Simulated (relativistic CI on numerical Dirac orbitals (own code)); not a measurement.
## Sensitivity of the levels of Ra LXXI to α and to the nuclear radius

These numbers are calculated, not measured: Dirac-Coulomb-Breit CI, KLI orbitals optimised for each configuration, derivatives by finite differences, unscaled Slater integrals, QED left out (own radial code, finite nucleus).

Configuration list (outside the closed core [Ne]): 3s²3p⁶, 3s²3p⁵3d, 3s3p⁶3d, 3p⁶3d², 3p⁵3d³. Double excitations out of closed p, d and f shells are left out; levels of such configurations are missing from the list, as are those of other unlisted configurations, and high levels can miss mixing partners.

With x = (α/α₀)² − 1 an excitation energy changes as ω = ω₀ + qx; K = 2q/ω₀ is the relative enhancement. Terms are leading LS components, so labels can repeat. The field-shift factor is F = δν/δ⟨r²⟩ for the transition from the lowest level.

Lowest level 3s²3p⁶ ¹S0.

```csv
Level,ω₀ (cm⁻¹),q (cm⁻¹),K,F (GHz/fm²)
3s²3p⁵3d ³P°0,2415942,213400,0.177,67.7
3s²3p⁵3d ³P°1,2540245,228700,0.18,69.8
3s²3p⁵3d ³F°3,2564734,199100,0.155,68.6
3s²3p⁵3d ³D°2,2610879,210400,0.161,69.4
3s²3p⁵3d ³F°4,3902050,1.651e+06,0.846,146
3s²3p⁵3d ¹D°2,3960835,1.663e+06,0.84,146
3s²3p⁵3d ³D°3,4072415,1.664e+06,0.817,149
3s²3p⁵3d ¹P°1,4372029,1.692e+06,0.774,137
3s²3p⁵3d ³F°2,9034286,8.98e+06,1.99,-2980
3s²3p⁵3d ³D°1,9412730,9.035e+06,1.92,-2990
3s²3p⁵3d ³P°2,10462850,1.045e+07,2,-2900
3s²3p⁵3d ³F°3,10513145,1.045e+07,1.99,-2910
3s3p⁶3d ³D1,11460416,9.714e+06,1.7,-30900
```

At this charge energies of transitions that change n are usually good to better than 1 %, and those within a shell (Δn = 0) to a few per cent.
